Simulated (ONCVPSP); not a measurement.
# How hard is this U (Z = 92) ONCV potential?

| Quantity | Value |
| --- | --- |
| Element | uranium |
| Generator | ONCVPSP 4.0.1 |
| Type | optimised norm-conserving Vanderbilt (ONCV) |
| Functional | PBE |
| Relativity | scalar-relativistic |
| Frozen core | [Xe] 4f14 5d10 |
| Valence charge | 14 |
| Reference configuration | 5f3 6s2 6p6 6d1 7s1 (charge +1) |
| Partial waves | 6s+7s: rc 2.30 bohr, ncon 4, nbas 9, qcut 5.8 1/bohr, 2 projectors; 6p: rc 3.10 bohr, ncon 4, nbas 7, qcut 4.3 1/bohr, 2 projectors, debl 3.5 Ha; 6d: rc 4.00 bohr, ncon 4, nbas 9, qcut 3.1 1/bohr, 2 projectors, debl 1 Ha; 5f: rc 2.00 bohr, ncon 4, nbas 9, qcut 7.3 1/bohr, 2 projectors, debl 0.3 Ha |
| Local potential | polynomial inside 1.30 bohr (lpopt 4, dvloc0 0 Ha) |
| Core correction | none |

In the p channel the program set the typed energies aside and used -1.077, 0.050 Ha. In the f channel the program set the typed energies aside and used -0.345, 0.250 Ha.

Task: For each optimised wave give the share of its norm inside rc, the residual kinetic energy above qcut (Ha) and the cutoffs (Ha) for errors of 10, 1, 0.1 and 0.01 mHa per electron.

Result:

```json
{"wave": "6s", "norm inside rc": "0.948", "residual KE": "5.2e-07", "10 mHa": "8.6", "1 mHa": "11.3", "0.1 mHa": "13.2", "0.01 mHa": "14.9"}
{"wave": "7s", "norm inside rc": "0.085", "residual KE": "7.5e-07", "10 mHa": "7.4", "1 mHa": "10.7", "0.1 mHa": "13.0", "0.01 mHa": "15.0"}
{"wave": "6p", "norm inside rc": "0.967", "residual KE": "3.1e-08", "10 mHa": "3.8", "1 mHa": "5.0", "0.1 mHa": "6.2", "0.01 mHa": "7.0"}
{"wave": "p projector 2", "norm inside rc": "0.086", "residual KE": "2.1e-06", "10 mHa": "2.8", "1 mHa": "4.0", "0.1 mHa": "5.1", "0.01 mHa": "6.7"}
{"wave": "6d", "norm inside rc": "0.832", "residual KE": "3.9e-05", "10 mHa": "2.9", "1 mHa": "3.7", "0.1 mHa": "4.5", "0.01 mHa": "10.2"}
{"wave": "d projector 2", "norm inside rc": "0.339", "residual KE": "7.9e-04", "10 mHa": "3.6", "1 mHa": "4.9", "0.1 mHa": "10.1", "0.01 mHa": "22.5"}
{"wave": "5f", "norm inside rc": "0.815", "residual KE": "2.4e-04", "10 mHa": "21.2", "1 mHa": "24.6", "0.1 mHa": "42.0", "0.01 mHa": "87.4"}
{"wave": "f projector 2", "norm inside rc": "0.072", "residual KE": "8.8e-05", "10 mHa": "18.8", "1 mHa": "23.0", "0.1 mHa": "26.8", "0.01 mHa": "46.2"}
```

The occupied waves need 25 Ha and 42 Ha for 1 and 0.1 mHa. Note: ghosts flagged at negative energy: s at -12.2 eV; GHOST(+) flagged for d at 36.8 eV, p at 43.2 eV. A true bound ghost makes a file unfit for plane-wave use.

Run time: the ONCVPSP run behind this needed 6.7 s on one thread (processor not recorded).
